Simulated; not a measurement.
Ti2+, 20 electrons, occupied as [Ar] 3d1.75 4d0.25 (fractional occupations, a model configuration). Method: Dirac Kohn-Sham, LDA (Slater exchange, Perdew-Wang correlation), spin-unpolarised, spherical densities, point nucleus; open shells are shared between the two j in proportion to 2j + 1; computed with a radial shooting solver on a logarithmic mesh with Libxc functionals.

Normalised radial functions P(r) = r R(r) (large component), r in bohr:

```
   r/bohr * 3d3/2 (the largest magnitude, 0.823, reaches the edge; | marks zero)
 0.006091 *
 0.008059 *
  0.01075 *
  0.01422 *
  0.01882 *
   0.0249 *
  0.03294 *
  0.04394 *
  0.05813 |*
  0.07692 |*
   0.1018 | *
   0.1347 |    *
   0.1796 |       *
   0.2376 |             *
   0.3144 |                     *
    0.416 |                                *
   0.5549 |                                           *
   0.7342 |                                                   *
   0.9714 |                                                      *
    1.285 |                                                  *
    1.701 |                                         *
    2.268 |                            *
    3.001 |               *
    3.971 |      *
    5.254 | *
    6.952 *
    9.272 *
    12.27 *
    16.23 *
```

3d3/2: eigenvalue -21.949 eV, 0 radial nodes, <r> = 1.39 bohr, 90 % of the charge inside 2.34 bohr.

Cost: the run behind this took 0.08 s of wall time on one thread (processor not recorded).
